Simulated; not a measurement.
Computed with an electronic-structure code on PBE0-D4/def2-TZVP structures; ΔE is electronic, products minus reactants. CBS: MP2 limit from def2 TZ/QZ plus the TZ coupled-cluster correction, frozen cores. This one scheme is used for every species. Functionals use def2-TZVPP. One conformer a species, not always the lowest.

`OBCl` + `OB([SiH3])C(F)Cl` → `OBC(F)Cl` + `OB([SiH3])Cl`  (redistribution)

```
 level  ΔE (eV)
   PBE    -0.12
r2SCAN    -0.12
```

(1) What does CCSD(T)/CBS give? (Estimate.)

Largest T1 diagnostic among the species: 0.013.

## Answers

(1) The calculation gave: -0.12 eV. The listed levels differ from it by 0.00, 0.00 eV.

CCSD(T)/CBS has its own doubt, a few kJ/mol and more with outer-core shells, so smaller differences from it don't rank the levels.

Wall-clock times of runs on species here: PBE0-D4/def2-TZVP vibrational analysis (3 runs), 42 s to 2.3 min each. They ran on 2 threads of Arm Neoverse V1 or Arm Neoverse V2 (where recorded). Some shared hosts; development build.
